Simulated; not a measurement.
Reactions of FH5N3Nb (`[NH]=[Nb]([NH2])([NH2])[F]`).

Computed with an electronic-structure code on PBE0-D4/def2-TZVP structures; ΔE is electronic, products minus reactants. CCSD(T)/CBS adds triple-zeta CCSD(T) − MP2 to the extrapolated MP2 energy (def2 sets, frozen cores). DFT in def2-TZVPP. Elements past krypton have def2 core potentials. For Br, Nb, Ti outer-core shells are correlated without core-valence functions, which leaves a few kJ/mol of doubt a bond. Scalar relativity is left out up to krypton. One conformer a species, not always the lowest.

```
                                                                                                                 reaction  CCSD(T)/CBS(def2) (kJ/mol)
                             `[NH]=[Nb]([NH2])([NH2])[F]` + `CN[SiH](C)O` → `[NH]=[Nb]([NH2])([NH2])[OH]` + `CN[SiH](C)F`                          -8
`[NH]=[Nb]([NH2])([NH2])[F]` + `[NH2][Ti]([NH2])([Cl])[Cl]` → `[NH]=[Nb]([NH2])([F])[Cl]` + `[NH2][Ti]([NH2])([NH2])[Cl]`                           ?
                                 `[NH]=[Nb]([NH2])([NH2])[F]` + `O[SiH]1CS1` → `[NH]=[Nb]([NH2])([OH])[F]` + `N[SiH]1CS1`                          -9
                          `[NH]=[Nb]([NH2])([NH2])[F]` + `[CH3][Zn][Br]` → `[CH3][Nb](=[NH])([NH2])[F]` + `[NH2][Zn][Br]`                          73
                    `[NH]=[Nb]([NH2])([NH2])[F]` + `C[Si](O)(F)[SiH3]` → `[NH]=[Nb]([NH2])([F])[F]` + `C[Si](N)(O)[SiH3]`                           8
                                          `[NH]=[Nb]([NH2])([NH2])[F]` + `BOCN` → `[NH]=[Nb]([NH2])([NH2])[NH2]` + `BOCF`                           ?
```

(1) Fill in the missing values. (An estimate is asked.)

Largest T1 diagnostic: 0.025, for `[NH2][Ti]([NH2])([Cl])[Cl]`.

Answers

(1) Computed: `[NH]=[Nb]([NH2])([NH2])[F]` + `[NH2][Ti]([NH2])([Cl])[Cl]` → `[NH]=[Nb]([NH2])([F])[Cl]` + `[NH2][Ti]([NH2])([NH2])[Cl]`: -1.5 kJ/mol; `[NH]=[Nb]([NH2])([NH2])[F]` + `BOCN` → `[NH]=[Nb]([NH2])([NH2])[NH2]` + `BOCF`: +117.3 kJ/mol.

Wall-clock times of runs on species here (5 to 14 atoms): PBE0-D4/def2-TZVPP single point (19 runs), 1.9 to 21 s each on 2 to 4 threads, plus one NVIDIA H100 GPU for 2 of the runs; CCSD(T)/def2-TZVPP single point (17 runs), 6 s to 6.7 min each on 2 to 4 threads, plus one NVIDIA H100 GPU for 3 of the runs. They ran on various AMD EPYC and Arm Neoverse processors (where recorded). Some hosts and some GPUs were shared with other jobs. The program was a development build.
